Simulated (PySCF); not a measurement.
Constitutional and geometric isomers with formula CH6Si3. Gas-phase values, no solvent. One relaxed conformer stands for each flexible species; it need not be the lowest. Strings in code marks are SMILES.

The brightest of the four lowest singlets (TDA) from two functionals at the same geometries (PBE0-D3(BJ)/def2-TZVP), both in PySCF: PBE-D3(BJ)/def2-TZVP and PBE0-D3(BJ)/def2-TZVP. Excitations are Tamm–Dancoff values on a coarser integration grid. The basis has no diffuse functions, so Rydberg states are missing or too high.

| species | PBE-D3(BJ)/def2-TZVP (eV) |
|---|---|
| `[SiH2]=C=[SiH][SiH3]` | 5.00 |
| `C=[Si]1[SiH2][SiH2]1` | 4.24 |
| `[SiH2]=C1[SiH2][SiH2]1` | 4.45 |
| `[SiH2]=C[SiH]=[SiH2]` (Si–C–Si–Si torsion 48°) | 3.94 |

Q: What does PBE0-D3(BJ)/def2-TZVP give for each?

A: 
- `[SiH2]=C=[SiH][SiH3]`: 5.00
- `C=[Si]1[SiH2][SiH2]1`: 4.38
- `[SiH2]=C1[SiH2][SiH2]1`: 4.61
- `[SiH2]=C[SiH]=[SiH2]` (Si–C–Si–Si torsion 48°): 4.13
Over these rows, drawn at random from the members with no instability flagged (it was tested for open shells, ions and some series alone), PBE minus PBE0-D3(BJ): mean -0.12 eV, from -0.19 eV to 0.00 eV.
